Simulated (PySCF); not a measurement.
Mt⁹⁷⁺ (meitnerium, charge +97): Hartree-Fock from Schrödinger to Dirac-Coulomb-Breit

Occupied: 1s1/2, 2s1/2, 2p1/2, 2p3/2, 3s1/2. Hartree-Fock calculated with PySCF 2.14 in an uncontracted even-tempered set (15 s from 21 bohr⁻², ratio 2.7; 14 p from 26 bohr⁻², ratio 2.7), Gaussian nucleus throughout. NR is non-relativistic, sf-X2C the spin-free one-electron X2C Hamiltonian, X2C adds the bare one-electron spin-orbit term, X2C-SNSO screens it by Boettger's factors, DC is four-component Dirac-Coulomb, and the Gaunt and Breit terms are added at first order (total energies over the DC spinors, levels after relaxing the spinors in that mean field). QED terms are absent. Levels marked empty are virtual spinors of this ion; the basis has s and p functions only, so 3d, which can lie below the n = 4 levels, is absent.

```json
{"level (eV)": "1s1/2", "NR": "-154057.5", "sf-X2C": "-189793.4", "X2C": "-189596.3", "X2C-SNSO": "-189605.4"}
{"level (eV)": "2s1/2", "NR": "-35801.2", "sf-X2C": "-46605.0", "X2C": "-46554.2", "X2C-SNSO": "-46556.5"}
{"level (eV)": "2p1/2", "NR": "-35204.5", "sf-X2C": "-38298.2", "X2C": "-45837.3", "X2C-SNSO": "-45622.2"}
{"level (eV)": "2p3/2", "NR": "-35204.5", "sf-X2C": "-38298.2", "X2C": "-36101.2", "X2C-SNSO": "-36137.2"}
{"level (eV)": "3s1/2", "NR": "-15268.2", "sf-X2C": "-18694.0", "X2C": "-18684.5", "X2C-SNSO": "-18684.9"}
{"level (eV)": "3p1/2 (empty)", "NR": "-14912.9", "sf-X2C": "-16188.1", "X2C": "-18240.4", "X2C-SNSO": "-18184.0"}
{"level (eV)": "3p3/2 (empty)", "NR": "-14912.9", "sf-X2C": "-16188.1", "X2C": "-15561.9", "X2C-SNSO": "-15572.2"}
{"level (eV)": "4s1/2 (empty)", "NR": "-8338.2", "sf-X2C": "-9715.5", "X2C": "-9711.9", "X2C-SNSO": "-9712.1"}
```

Question: Where do the four-component calculations put these levels?

Answer: 1s1/2: DC -190009.3, DC+Gaunt -189089.1, DC+Breit -189144.6; 2s1/2: DC -46635.2, DC+Gaunt -46514.3, DC+Breit -46525.5; 2p1/2: DC -45717.5, DC+Gaunt -45514.2, DC+Breit -45528.8; 2p3/2: DC -36176.3, DC+Gaunt -36069.9, DC+Breit -36085.8; 3s1/2: DC -18704.2, DC+Gaunt -18671.1, DC+Breit -18675.3; 3p1/2 (empty): DC -18209.6, DC+Gaunt -18157.8, DC+Breit -18163.3; 3p3/2 (empty): DC -15581.2, DC+Gaunt -15553.2, DC+Breit -15558.9; 4s1/2 (empty): DC -9719.2, DC+Gaunt -9707.0, DC+Breit -9708.8 (eV).

```json
{"Hamiltonian": "NR", "E (hartree)": "-23946.8050", "E − E(DC) (hartree)": "4912.5217", "CPU seconds": "0.4"}
{"Hamiltonian": "sf-X2C", "E (hartree)": "-28600.9416", "E − E(DC) (hartree)": "258.3851", "CPU seconds": "0.31"}
{"Hamiltonian": "X2C", "E (hartree)": "-28838.6275", "E − E(DC) (hartree)": "20.6992", "CPU seconds": "0.31"}
{"Hamiltonian": "X2C-SNSO", "E (hartree)": "-28827.8317", "E − E(DC) (hartree)": "31.4950", "CPU seconds": "0.31"}
{"Hamiltonian": "DC", "E (hartree)": "-28859.3267", "E − E(DC) (hartree)": "0.0000", "CPU seconds": "16"}
{"Hamiltonian": "DC+Gaunt", "E (hartree)": "-28802.2837", "E − E(DC) (hartree)": "57.0430", "CPU seconds": "27"}
{"Hamiltonian": "DC+Breit", "E (hartree)": "-28806.8686", "E − E(DC) (hartree)": "52.4581", "CPU seconds": "73"}
```

Weight of the small component: 1s1/2 0.192, 2s1/2 0.0479, 2p1/2 0.0482, 2p3/2 0.0376, 3s1/2 0.0188, 3p1/2 0.0187, 3p3/2 0.0158, 4s1/2 0.00936.

Koopmans' value for the highest occupied level at DC+Breit: 18675.3 eV, against an ionisation energy of 18700 ± 400 eV (theoretical estimate listed by NIST; NIST Atomic Spectra Database, ionization energies); the former lacks relaxation, correlation, QED and recoil.

The whole ladder took 120 s of wall time on 1 thread of Neoverse-N1 (shared host), launched as `OMP_NUM_THREADS=1 python relrun2.py TASK.json OUT` (a driver that calls PySCF for each Hamiltonian).
